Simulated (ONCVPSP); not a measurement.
Building the ONCV potential for lanthanum (La) (LDA (Perdew-Wang 92), scalar-relativistic).

Input for ONCVPSP 4.0.1:

```
# ATOM AND REFERENCE CONFIGURATION
# atsym  z   nc   nv     iexc    psfile
  La 57.00    9    4  -001012      upf
#
#   n    l    f
    1    0    2.00
    2    0    2.00
    2    1    6.00
    3    0    2.00
    3    1    6.00
    3    2   10.00
    4    0    2.00
    4    1    6.00
    4    2   10.00
    5    0    2.00
    5    1    6.00
    5    2    1.00
    6    0    2.00
#
# PSEUDOPOTENTIAL AND OPTIMIZATION
# lmax
    3
#
#   l,   rc,      ep,       ncon, nbas, qcut
    0    2.70    0.00    3    6    5.60
    1    3.05    0.00    4    8    5.80
    2    4.00    0.00    4    8    4.80
    3    3.95    0.18    4    7    3.10
#
# LOCAL POTENTIAL
# lloc, lpopt,  rc(5),   dvloc0
    4    5    2.30    0.00
#
# VANDERBILT-KLEINMAN-BYLANDER PROJECTORs
# l, nproj, debl
    0    2    3.90
    1    1    1.30
    2    1    1.70
    3    2    2.60
#
# MODEL CORE CHARGE
# icmod, fcfact, rcfact
    3    4.25    1.60
#
# LOG DERIVATIVE ANALYSIS
# epsh1, epsh2, depsh
   -3.00    5.00    0.02
#
# OUTPUT GRID
# rlmax, drl
    6.00    0.01
#
# TEST CONFIGURATIONS
# ncnf
    4
# nvcnf
#   n    l    f
    4
    5    0    2.00
    5    1    6.00
    5    2    1.00
    6    0    1.00
#
    4
    5    0    2.00
    5    1    6.00
    5    2    1.00
    6    0    0.00
#
    4
    5    0    2.00
    5    1    6.00
    5    2    0.00
    6    0    0.00
#
    4
    5    0    2.00
    5    1    6.00
    5    2    2.00
    6    0    1.00
#
```

Command:

```bash
oncvpsp.x < La.dat > La.out
```

Output (shortened: citation, most of the input echo, consistency checks and plot data are left out):

```
ONCVPSP  (Optimized Norm-Conservinng Vanderbilt PSeudopotential)
scalar-relativistic version 4.0.1

#   n    l    f        energy (Ha)
    1    0    2.00    -1.4226464E+03
    2    0    2.00    -2.2651121E+02
    2    1    6.00    -2.0311545E+02
    3    0    2.00    -4.8431352E+01
    3    1    6.00    -4.0959831E+01
    3    2   10.00    -3.0196320E+01
    4    0    2.00    -9.7672585E+00
    4    1    6.00    -7.3353528E+00
    4    2   10.00    -3.8156782E+00
    5    0    2.00    -1.4358526E+00
    5    1    6.00    -8.2606748E-01
    5    2    1.00    -1.1774910E-01
    6    0    2.00    -1.4012889E-01

Reference configufation results
  iterations    26
  all-electron total energy (Ha)   -8.48687239D+03

Begin loop to  construct optimized pseudo wave functions
and semi-local pseudopoentials for all angular momenta

Calculating optimized projector #   1

 for l=   0

    Fraction of norm inside rc  0.972971
    Optimizing pswf for qcut=   5.60 a_B^-1,  ecut=  15.68 Ha
    Residual kinetic energy error=  8.13D-08 Ha

    Energy error per electron        Cutoff
         Ha          eV             Ha
         0.01000     0.27211        5.48
         0.00100     0.02721        8.05
         0.00010     0.00272        9.89
         0.00001     0.00027       11.22

Calculating optimized projector #   2

 for l=   0

    Fraction of norm inside rc  0.101081
    Optimizing pswf for qcut=   5.60 a_B^-1,  ecut=  15.68 Ha
    Residual kinetic energy error=  7.84D-09 Ha

    Energy error per electron        Cutoff
         Ha          eV             Ha
         0.01000     0.27211        3.56
         0.00100     0.02721        7.60
         0.00010     0.00272        9.97
         0.00001     0.00027       11.73

Calculating optimized projector #   1

 for l=   1

    Fraction of norm inside rc  0.958747
    Optimizing pswf for qcut=   5.81 a_B^-1,  ecut=  16.85 Ha
    Residual kinetic energy error=  3.39D-09 Ha

    Energy error per electron        Cutoff
         Ha          eV             Ha
         0.01000     0.27211        3.81
         0.00100     0.02721        5.00
         0.00010     0.00272        6.11
         0.00001     0.00027       10.17

Calculating optimized projector #   1

 for l=   2

    Fraction of norm inside rc  0.810524
    Optimizing pswf for qcut=   4.81 a_B^-1,  ecut=  11.54 Ha
    Residual kinetic energy error=  6.16D-10 Ha

    Energy error per electron        Cutoff
         Ha          eV             Ha
         0.01000     0.27211        3.96
         0.00100     0.02721        5.49
         0.00010     0.00272        6.80
         0.00001     0.00027        8.01

WARNING wellstate: localized bound state found for n= 4 l= 3
WARNING this state with energy -0.16852686
WARNING will be used for the first projector

   Wellstate for l =  3  n =  9
     eigenvalue =   2.4315
     asymptotic potential =   2.9315
     half-point radius =  7.3827

Calculating optimized projector #   1

 for l=   3

    Fraction of norm inside rc  0.993998
    Optimizing pswf for qcut=   3.10 a_B^-1,  ecut=   4.81 Ha
    Residual kinetic energy error=  2.39D-02 Ha

    Energy error per electron        Cutoff
         Ha          eV             Ha
         0.01000     0.27211        6.92
         0.00100     0.02721       12.73
         0.00010     0.00272       16.18
         0.00001     0.00027       24.91

Calculating optimized projector #   2

 for l=   3

    Fraction of norm inside rc  0.219359
    Optimizing pswf for qcut=   3.10 a_B^-1,  ecut=   4.81 Ha
    Residual kinetic energy error=  4.16D-02 Ha

    Energy error per electron        Cutoff
         Ha          eV             Ha
         0.01000     0.27211        9.13
         0.00100     0.02721       16.23
         0.00010     0.00272       19.83
         0.00001     0.00027       27.51

Construct Vanderbilt / Kleinmman-Bylander projectors

B matrix Hermiticity error, ll=   0
   1   2    8.7388E-05

  Orthonormal projector coefficients  4.0067E+00  5.1607E-01

B matrix Hermiticity error, ll=   3
   1   2    1.9712E-04

  Orthonormal projector coefficients  1.9488E+00 -1.4797E+00

Model core correction analysis
  based on d2Exc/dn_idn_j

d2excae - all-electron derivatives

   -2.348301D-02   -2.088115D-02   -9.165573D-03   -2.043305D-03
   -2.088118D-02   -2.080957D-02   -1.214045D-02   -3.286218D-03
   -9.165565D-03   -1.214029D-02   -1.605506D-02   -1.276909D-02
   -2.043262D-03   -3.285900D-03   -1.276565D-02   -2.088465D-02

d2excps - pseudofunction derivatives with no core correction

   -3.419363D-02   -2.728133D-02   -1.039662D-02   -3.113744D-03
   -2.728213D-02   -2.518224D-02   -1.321524D-02   -3.892800D-03
   -1.039679D-02   -1.321516D-02   -1.672608D-02   -1.289593D-02
   -3.113955D-03   -3.892528D-03   -1.289252D-02   -2.098981D-02

rms 2nd derivative error    3.746963E-03

rmatch, rhocmatch    1.2148    3.2600

Teter function model core charge with specified parameters

d2excps - pseudofunction derivatives with core correction

   -2.032272D-02   -1.793726D-02   -8.094599D-03   -2.012710D-03
   -1.793723D-02   -1.799148D-02   -1.104815D-02   -3.230084D-03
   -8.094459D-03   -1.104785D-02   -1.575608D-02   -1.275121D-02
   -2.012643D-03   -3.229750D-03   -1.274778D-02   -2.087570D-02

rms 2nd derivative error    1.581957E-03

Pseudoatom total energy  -32.429423

Diagnostic tests using Vanderbilt-Kleinman-Bylander pseudopotentials
  1 or more projectors used as specified by nproj input data

   l    rcore       rmatch      e in        delta e   norm test  slope test

   0   2.7078737   2.7900906  -1.4358526   0.0000005   1.0000903   1.0000825
   0   2.7078737   2.7900906  -0.1401289   0.0000011   1.0000219   1.0000114

   1   3.0520246   3.1446906  -0.8260675   0.0000000   1.0000002   0.9999986

   2   4.0187884   4.1408075  -0.1177491  -0.0000001   0.9999994   1.0000017

   3   3.9709935   4.0915615  -0.1685269   0.0000000   0.9987411   0.9987432
run_diag: lschvkbbe ERROR   2   7   3  60  2.43147315E+00  2.72462046E+00
   3   3.9709935   4.0915615   2.4314731   0.2931473   0.2881549   1.1177733

 Testing for bound ghosts
   n   l    E NL Schr. Eq   E Basis Diag.   E Cutoff

   1   0       -1.435852       -1.435852     17.65
   2   0       -0.140128       -0.130139     17.65

   2   1       -0.826067       -0.826067     24.13

   3   2       -0.117749       -0.117703     16.02

   4   3       -0.168527       -0.168479     18.91

 Testing for highly-localized positive-energy ghosts
       l    <radius>/rc     E Basis Diag.   E Cutoff

Test configuration 0

   n   l     f        eae           eps        diff
   1   0  2.0000-1422.64643544
   2   0  2.0000 -226.51120768
   2   1  6.0000 -203.11544790
   3   0  2.0000  -48.43135200
   3   1  6.0000  -40.95983079
   3   2 10.0000  -30.19632039
   4   0  2.0000   -9.76725850
   4   1  6.0000   -7.33535285
   4   2 10.0000   -3.81567824
   5   0  2.0000   -1.43585263   -1.43585208    5.48D-07
   5   1  6.0000   -0.82606748   -0.82606745    2.44D-08
   5   2  1.0000   -0.11774910   -0.11774920   -9.35D-08
   6   0  2.0000   -0.14012889   -0.14012777    1.13D-06

    Total energies and differences
      AE_ref= -8.48687239D+03  AE_tst= -8.48687239D+03  dif=  0.00D+00
      PS_ref= -3.24294232D+01  PS_tst= -3.24294232D+01  dif=  2.06D-13
      PSP excitation error= -2.06D-13

Test configuration 1

   n   l     f        eae           eps        diff
   1   0  2.0000-1422.86569112
   2   0  2.0000 -226.72973320
   2   1  6.0000 -203.33400137
   3   0  2.0000  -48.64989461
   3   1  6.0000  -41.17837119
   3   2 10.0000  -30.41482674
   4   0  2.0000   -9.98548351
   4   1  6.0000   -7.55351775
   4   2 10.0000   -4.03369482
   5   0  2.0000   -1.65234494   -1.65277798   -4.33D-04
   5   1  6.0000   -1.04149987   -1.04159197   -9.21D-05
   5   2  1.0000   -0.31919522   -0.31907445    1.21D-04
   6   0  1.0000   -0.31597326   -0.31603949   -6.62D-05

    Total energies and differences
      AE_ref= -8.48687239D+03  AE_tst= -8.48664609D+03  dif=  2.26D-01
      PS_ref= -3.24294232D+01  PS_tst= -3.22030682D+01  dif=  2.26D-01
      PSP excitation error= -6.03D-05

Test configuration 2

   n   l     f        eae           eps        diff
   1   0  2.0000-1423.12150681
   2   0  2.0000 -226.98449217
   2   1  6.0000 -203.58879519
   3   0  2.0000  -48.90456942
   3   1  6.0000  -41.43304208
   3   2 10.0000  -30.66946812
   4   0  2.0000  -10.23942018
   4   1  6.0000   -7.80733226
   4   2 10.0000   -4.28722561
   5   0  2.0000   -1.90249656   -1.90359169   -1.10D-03
   5   1  6.0000   -1.28919513   -1.28945910   -2.64D-04
   5   2  1.0000   -0.54617295   -0.54585676    3.16D-04

    Total energies and differences
      AE_ref= -8.48687239D+03  AE_tst= -8.48623645D+03  dif=  6.36D-01
      PS_ref= -3.24294232D+01  PS_tst= -3.17932197D+01  dif=  6.36D-01
      PSP excitation error= -2.68D-04

Test configuration 3

   n   l     f        eae           eps        diff
   1   0  2.0000-1423.51350775
   2   0  2.0000 -227.38042254
   2   1  6.0000 -203.98447039
   3   0  2.0000  -49.29823269
   3   1  6.0000  -41.82670350
   3   2 10.0000  -31.06370513
   4   0  2.0000  -10.62917085
   4   1  6.0000   -8.19667174
   4   2 10.0000   -4.67584878
   5   0  2.0000   -2.27507745   -2.27355893    1.52D-03
   5   1  6.0000   -1.65059534   -1.64984687    7.48D-04

    Total energies and differences
      AE_ref= -8.48687239D+03  AE_tst= -8.48553467D+03  dif=  1.34D+00
      PS_ref= -3.24294232D+01  PS_tst= -3.10919694D+01  dif=  1.34D+00
      PSP excitation error=  2.63D-04

Test configuration 4

   n   l     f        eae           eps        diff
   1   0  2.0000-1422.58840396
   2   0  2.0000 -226.45009239
   2   1  6.0000 -203.05452313
   3   0  2.0000  -48.37092310
   3   1  6.0000  -40.89940416
   3   2 10.0000  -30.13562476
   4   0  2.0000   -9.70742149
   4   1  6.0000   -7.27552977
   4   2 10.0000   -3.75577853
   5   0  2.0000   -1.37891201   -1.38081766   -1.91D-03
   5   1  6.0000   -0.77303849   -0.77362992   -5.91D-04
   5   2  2.0000   -0.08366969   -0.08353978    1.30D-04
   6   0  1.0000   -0.12142431   -0.12156929   -1.45D-04

    Total energies and differences
      AE_ref= -8.48687239D+03  AE_tst= -8.48684199D+03  dif=  3.04D-02
      PS_ref= -3.24294232D+01  PS_tst= -3.23988025D+01  dif=  3.06D-02
      PSP excitation error= -2.23D-04
```

The run took about 3.6 s on one core of a shared server CPU.
